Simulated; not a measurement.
All-electron atom: the bohrium ion Bh+ in [Rn] 5f14 6d(3/2: 3, 5/2: 1) 7s2. Calculated with a radial shooting solver on a logarithmic mesh with Libxc functionals: Dirac Kohn-Sham, PBE, spin-unpolarised, spherical densities, finite nucleus; Fermi nuclear charge, rms radius 5.97 fm (estimated from 0.836 A^(1/3) + 0.57 fm).

Unscreened Slater integrals over Kohn-Sham orbitals (hartree). Large and small components are both included.

F0(6d5/2,6d5/2): 0.42510
F2(6d5/2,6d5/2): 0.22217
F4(6d5/2,6d5/2): 0.14673
F0(6d5/2,6d3/2): 0.43997
F2(6d5/2,6d3/2): 0.22953
G2(6d5/2,6d3/2): 0.22851
G4(6d5/2,6d3/2): 0.15120
F0(6d5/2,7s1/2): 0.36556
G2(6d5/2,7s1/2): 0.14495
F0(6d5/2,5f7/2): 0.54032
F2(6d5/2,5f7/2): 0.15059
F4(6d5/2,5f7/2): 0.073498
G1(6d5/2,5f7/2): 0.057279
G3(6d5/2,5f7/2): 0.048353
G5(6d5/2,5f7/2): 0.038044
F0(6d3/2,6d3/2): 0.45673
F2(6d3/2,6d3/2): 0.23957
F0(6d3/2,7s1/2): 0.37363
G2(6d3/2,7s1/2): 0.13218
F0(6d3/2,5f7/2): 0.57520
F2(6d3/2,5f7/2): 0.17263
G3(6d3/2,5f7/2): 0.060187
G5(6d3/2,5f7/2): 0.046938
F0(7s1/2,7s1/2): 0.33259
F0(7s1/2,5f7/2): 0.42353
G3(7s1/2,5f7/2): 0.019190
F0(5f7/2,5f7/2): 1.0736
F2(5f7/2,5f7/2): 0.54142
F4(5f7/2,5f7/2): 0.35804
F6(5f7/2,5f7/2): 0.26483

The calculation behind this took 0.19 s on one thread (processor not recorded).
